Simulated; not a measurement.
Values are calculated unless marked as measured or tabulated.
Rg, 111 electrons, occupied as [Rn] 5f14 6d10 7s1 (a chosen configuration; the ground configuration is not known).

Level of theory: Dirac Kohn-Sham, LDA (Slater exchange, VWN5 correlation), spin-unpolarised, spherical densities, finite nucleus; Fermi nuclear charge, rms radius 6.05 fm (estimated from 0.836 A^(1/3) + 0.57 fm) (a radial shooting solver on a logarithmic mesh with Libxc functionals).

Energy parts (eV):
| part | energy |
|---|---|
| total | -1256492.08 |
| kinetic | 1773958.91 |
| electron-nucleus | -3462548.75 |
| Hartree | 450275.37 |
| exchange-correlation | -18177.61 |

Orbitals (lengths in bohr, moments of r in powers of bohr; <r^-3> diverges for s and p1/2; r(90%) holds 90 % of the orbital's charge):
1s1/2: occ. 2; eigenvalue (eV) -186579.9; r(90%) 0.0190; <r^4> 6.641e-08; small-component weight 2.01e-01
2s1/2: occ. 2; eigenvalue (eV) -37729.62; r(90%) 0.0663; <r^4> 8.010e-06; small-component weight 4.95e-02
2p1/2: occ. 2; eigenvalue (eV) -36779.60; r(90%) 0.0559; <r^4> 4.179e-06; small-component weight 5.02e-02
2p3/2: occ. 4; eigenvalue (eV) -26492.05; r(90%) 0.0735; <r^4> 0.00001223; <r^-3> 71520; small-component weight 3.81e-02
3s1/2: occ. 2; eigenvalue (eV) -10072.74; r(90%) 0.162; <r^4> 0.0002884; small-component weight 1.74e-02
3p1/2: occ. 2; eigenvalue (eV) -9600.369; r(90%) 0.154; <r^4> 0.0002323; small-component weight 1.75e-02
3p3/2: occ. 4; eigenvalue (eV) -7119.591; r(90%) 0.186; <r^4> 0.0005031; <r^-3> 19350; small-component weight 1.39e-02
3d3/2: occ. 4; eigenvalue (eV) -6367.567; r(90%) 0.165; <r^4> 0.0003031; <r^-3> 3506; small-component weight 1.38e-02
3d5/2: occ. 6; eigenvalue (eV) -5938.200; r(90%) 0.173; <r^4> 0.0003689; <r^-3> 2351; small-component weight 1.30e-02
4s1/2: occ. 2; eigenvalue (eV) -2852.746; r(90%) 0.335; <r^4> 0.005435; small-component weight 6.75e-03
4p1/2: occ. 2; eigenvalue (eV) -2620.897; r(90%) 0.332; <r^4> 0.005229; small-component weight 6.69e-03
4p3/2: occ. 4; eigenvalue (eV) -1916.962; r(90%) 0.392; <r^4> 0.01018; <r^-3> 5641; small-component weight 5.30e-03
4d3/2: occ. 4; eigenvalue (eV) -1552.763; r(90%) 0.389; <r^4> 0.009671; <r^-3> 999.0; small-component weight 5.07e-03
4d5/2: occ. 6; eigenvalue (eV) -1437.878; r(90%) 0.404; <r^4> 0.01136; <r^-3> 645.6; small-component weight 4.78e-03
4f5/2: occ. 6; eigenvalue (eV) -959.1807; r(90%) 0.387; <r^4> 0.009375; <r^-3> 175.2; small-component weight 4.43e-03
4f7/2: occ. 8; eigenvalue (eV) -925.5136; r(90%) 0.394; <r^4> 0.01010; <r^-3> 158.9; small-component weight 4.31e-03
5s1/2: occ. 2; eigenvalue (eV) -727.1223; r(90%) 0.651; <r^4> 0.07936; small-component weight 2.55e-03
5p1/2: occ. 2; eigenvalue (eV) -623.6963; r(90%) 0.666; <r^4> 0.08675; small-component weight 2.44e-03
5p3/2: occ. 4; eigenvalue (eV) -422.9683; r(90%) 0.787; <r^4> 0.1689; <r^-3> 1599; small-component weight 1.88e-03
5d3/2: occ. 4; eigenvalue (eV) -271.6035; r(90%) 0.849; <r^4> 0.2267; <r^-3> 254.6; small-component weight 1.64e-03
5d5/2: occ. 6; eigenvalue (eV) -243.0479; r(90%) 0.887; <r^4> 0.2696; <r^-3> 160.8; small-component weight 1.52e-03
5f5/2: occ. 6; eigenvalue (eV) -65.6886; r(90%) 1.09; <r^4> 0.6331; <r^-3> 31.50; small-component weight 1.08e-03
5f7/2: occ. 8; eigenvalue (eV) -59.8511; r(90%) 1.12; <r^4> 0.7037; <r^-3> 27.99; small-component weight 1.04e-03
6s1/2: occ. 2; eigenvalue (eV) -125.2155; r(90%) 1.34; <r^4> 1.448; small-component weight 7.36e-04
6p1/2: occ. 2; eigenvalue (eV) -88.6220; r(90%) 1.45; <r^4> 1.973; small-component weight 6.42e-04
6p3/2: occ. 4; eigenvalue (eV) -48.4422; r(90%) 1.82; <r^4> 4.792; <r^-3> 295.9; small-component weight 4.24e-04
6d3/2: occ. 4; eigenvalue (eV) -8.4353; r(90%) 2.70; <r^4> 24.73; <r^-3> 26.25; small-component weight 2.20e-04
6d5/2: occ. 6; eigenvalue (eV) -5.6862; r(90%) 3.03; <r^4> 40.06; <r^-3> 14.60; small-component weight 1.81e-04
7s1/2: occ. 1; eigenvalue (eV) -8.6684; r(90%) 3.80; <r^4> 90.73; small-component weight 9.50e-05

The highest occupied level is 6d5/2 at -5.686 eV. Summed over all electrons, <r^2> = 78.74 bohr^2, which gives a Langevin (diamagnetic) susceptibility term of -62.4 x 10^-6 cm^3/mol. The density falls to 0.001 e/bohr^3 at r = 4.37 bohr.

Time and hardware: the run behind this took 0.28 s on one thread (processor not recorded).
